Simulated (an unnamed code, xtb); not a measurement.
# Isomers of C5H5ClO2S in order of energy

4 gas-phase structures of C5H5ClO2S, from a drawn sample of its isomers (lower ones may exist). Each was relaxed with GFN2-xTB:

A. `CC1=CS(=O)(=O)C=C1Cl`, a singlet
B. `C[S@](=O)c1ccc(Cl)o1`, a singlet
C. `CC1=CS(=O)(=O)C(Cl)=C1`, a singlet
D. `O=C[C@@H]1C=C(Cl)[S@](=O)C1`, a singlet

Q: Estimate their order in r2SCAN-D4/def2-SVP energy at these geometries, lowest first.

A: Calculated order at r2SCAN-D4/def2-SVP: B (0.0), D (10.4), A (64.9), C (74.8) kJ/mol. CCSD(T)/def2-SVP + ΔMP2/def2-TZVPP after further relaxation puts A lowest instead.

Energies above the lowest of each column, in kJ/mol; the last columns are at B3LYP-D3(BJ)/def2-SVP geometries (a dash: not run or not comparable):

```json
{"structure": "B", "GFN2-xTB": "0.0", "HF/STO-3G": "0.0", "r2SCAN-D4/def2-SVP": "0.0", "B3LYP-D3(BJ)/def2-SVP": "0.0", "CCSD(T)/def2-SVP + ΔMP2/def2-TZVPP": "11.4"}
{"structure": "D", "GFN2-xTB": "61.5", "HF/STO-3G": "44.3", "r2SCAN-D4/def2-SVP": "10.4", "B3LYP-D3(BJ)/def2-SVP": "0.0", "CCSD(T)/def2-SVP + ΔMP2/def2-TZVPP": "4.3"}
{"structure": "A", "GFN2-xTB": "69.9", "HF/STO-3G": "646.7", "r2SCAN-D4/def2-SVP": "64.9", "B3LYP-D3(BJ)/def2-SVP": "78.4", "CCSD(T)/def2-SVP + ΔMP2/def2-TZVPP": "0.0"}
{"structure": "C", "GFN2-xTB": "70.4", "HF/STO-3G": "658.5", "r2SCAN-D4/def2-SVP": "74.8", "B3LYP-D3(BJ)/def2-SVP": "87.2", "CCSD(T)/def2-SVP + ΔMP2/def2-TZVPP": "–"}
```

CCSD(T)/def2-SVP + ΔMP2/def2-TZVPP puts A lowest of those it was run on; GFN2-xTB picks B, HF/STO-3G picks B, r2SCAN-D4/def2-SVP picks B, B3LYP-D3(BJ)/def2-SVP picks D. CCSD(T)/def2-SVP + ΔMP2/def2-TZVPP orders those it was run on as A (0.0), D (4.3), B (11.4) kJ/mol. Flexible structures stand in one conformer each, not always the lowest. Frequencies (GFN2-xTB) were run for A, B, D alone. The ΔMP2 step shifts differences by up to 91.9 kJ/mol, which makes them less sure. ΔMP2 is the change of the MP2 energy from the smaller to the larger basis.

Over these structures GFN2-xTB departs from r2SCAN-D4/def2-SVP by 19.1 kJ/mol on average once a common shift is removed. The r2SCAN-D4/def2-SVP energy: about 3.2 s on a shared host (unnamed code).

Hardware used for the timed runs behind this: 4 threads of Arm Neoverse V1. The machines were shared with other jobs.
